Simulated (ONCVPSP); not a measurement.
# Scattering properties, ONCV potential for chromium (Cr)

chromium, optimised norm-conserving Vanderbilt (ONCV), made with ONCVPSP 4.0.1 (BLYP, scalar-relativistic). Core [Ne], reference 3s2 3p6 3d5 4p1. Waves: 3s: rc 0.85 bohr, ncon 4, nbas 8, qcut 8.5 1/bohr, 2 projectors, debl 2.6 Ha; 3p+4p: rc 1.60 bohr, ncon 3, nbas 8, qcut 7 1/bohr, 2 projectors; 3d: rc 1.50 bohr, ncon 4, nbas 9, qcut 8.4 1/bohr, 2 projectors, debl 0.3 Ha. Local part: polynomial inside 0.80 bohr (lpopt 5, dvloc0 4 Ha). Core correction: Teter function, fcfact 4, rcfact 1.2.

In the s channel the program set the typed energies aside and used -2.762, 0.250 Ha.

The phase is arctan(r·R′/R) of the radial function R(r), unwrapped; energies in Ha, scanned from -4 to 5 Ha. A pole is an energy at which the radial function vanishes at the test radius. The pseudo phase is shifted by a multiple of π to meet the all-electron one at the reference energy, and phase errors are pseudo minus all-electron; the curves can meet again beyond the range given. Levels narrower than the energy grid can be missing from the lists of poles.

| channel | radius (bohr) | reference energy (Ha) | poles, all-electron | poles, pseudo | unbroken range about the reference energy with phases within 0.05 rad | phase error 1 Ha above the reference energy (rad) |
| --- | --- | --- | --- | --- | --- | --- |
| s | 0.86 | -2.76 | none | none | the whole range | -0.000 |
| p | 1.62 | -0.06 | -1.30 | -1.30 | the whole range | +0.001 |
| d | 1.52 | -0.15 | 0.69 | 0.69 | the whole range | -0.000 |

Phases in the s channel:

| E (Ha) | all-electron | pseudo |
| --- | --- | --- |
| -3.98 | -0.639 | -0.639 |
| -3.74 | -0.717 | -0.717 |
| -3.50 | -0.788 | -0.788 |
| -3.26 | -0.853 | -0.853 |
| -3.02 | -0.912 | -0.912 |
| -2.78 | -0.965 | -0.965 |
| -2.54 | -1.012 | -1.012 |
| -2.30 | -1.056 | -1.056 |
| -2.06 | -1.095 | -1.095 |
| -1.82 | -1.131 | -1.131 |
| -1.58 | -1.163 | -1.163 |
| -1.34 | -1.193 | -1.193 |
| -1.10 | -1.221 | -1.221 |
| -0.86 | -1.246 | -1.246 |
| -0.62 | -1.269 | -1.269 |
| -0.38 | -1.290 | -1.290 |
| -0.14 | -1.310 | -1.310 |
| 0.10 | -1.329 | -1.329 |
| 0.34 | -1.346 | -1.346 |
| 0.58 | -1.362 | -1.362 |
| 0.82 | -1.377 | -1.377 |
| 1.06 | -1.392 | -1.392 |
| 1.30 | -1.405 | -1.405 |
| 1.54 | -1.418 | -1.418 |
| 1.78 | -1.430 | -1.430 |
| 2.02 | -1.441 | -1.441 |
| 2.26 | -1.452 | -1.452 |
| 2.50 | -1.463 | -1.463 |
| 2.74 | -1.473 | -1.473 |
| 2.98 | -1.482 | -1.482 |
| 3.22 | -1.492 | -1.492 |
| 3.46 | -1.500 | -1.501 |
| 3.70 | -1.509 | -1.509 |
| 3.94 | -1.517 | -1.518 |
| 4.18 | -1.525 | -1.526 |
| 4.42 | -1.533 | -1.533 |
| 4.66 | -1.540 | -1.541 |
| 4.90 | -1.548 | -1.548 |

Run time: the ONCVPSP run behind this took 6.8 s on one thread (processor not recorded).
